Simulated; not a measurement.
SiHCl3. Charge 0, multiplicity 1. Geometry relaxed at r2SCAN-D4/def2-SVP.

```xyz
5

Si    0.100    0.063   -0.006
H     1.343    0.854   -0.079
Cl   -1.029    0.398   -1.683
Cl   -0.971    0.615    1.652
Cl    0.557   -1.930    0.116
```

**Question.** Estimate the harmonic wavenumbers at RKS r2SCAN-D4/def2-SVP (unscaled). Is this a minimum?

**Answer.** 171, 172, 246, 494, 605, 605, 809, 809, 2314 cm⁻¹. Yes, no mode is imaginary beyond noise. Zero-point energy 37.2 kJ/mol. It took 39 s on 2 threads of Arm Neoverse V1 on a shared host.
